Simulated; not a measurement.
All-electron atom: In3+ in [Kr] 4d10.

All-electron calculation, scalar-relativistic Kohn-Sham, r2SCAN, spin-unpolarised, spherical densities, finite nucleus; meta-GGA in the generalised Kohn-Sham scheme; Fermi nuclear charge, rms radius 4.6156 fm. Program: a radial shooting solver on a logarithmic mesh with Libxc functionals.

Energy parts (eV):
part                       energy
total                 -160013.368
kinetic                166784.771
electron-nucleus      -385535.413
Hartree                 63074.084
exchange-correlation    -4336.810

Orbitals (lengths in bohr, moments of r in powers of bohr; r(max) is where P^2 peaks):
orbital  occ.  eigenvalue (eV)  <1/r>      <r>   r(max)
1s          2        -27835.79  51.85  0.02972  0.01922
2s          2        -4207.930  11.83   0.1285   0.1085
2p          6        -3776.919  11.38   0.1122  0.08694
3s          2        -828.5215  4.195   0.3478   0.3150
3p          6        -686.3041  3.989   0.3466   0.3085
3d         10        -465.9761  3.753   0.3243   0.2587
4s          2        -152.4214  1.623   0.8505   0.7715
4p          6        -109.9268  1.470   0.9224   0.8173
4d         10         -48.3315  1.159    1.145   0.9287

The highest occupied level is 4d at -48.332 eV. Summed over all electrons, <r^2> = 25.46 bohr^2, which gives a Langevin (diamagnetic) susceptibility term of -20.2 x 10^-6 cm^3/mol. The electron density at the nucleus is 1.794e+05 e/bohr^3 (large components only).

Time and hardware: the run behind this needed 0.08 s (wall time) on one thread (processor not recorded).
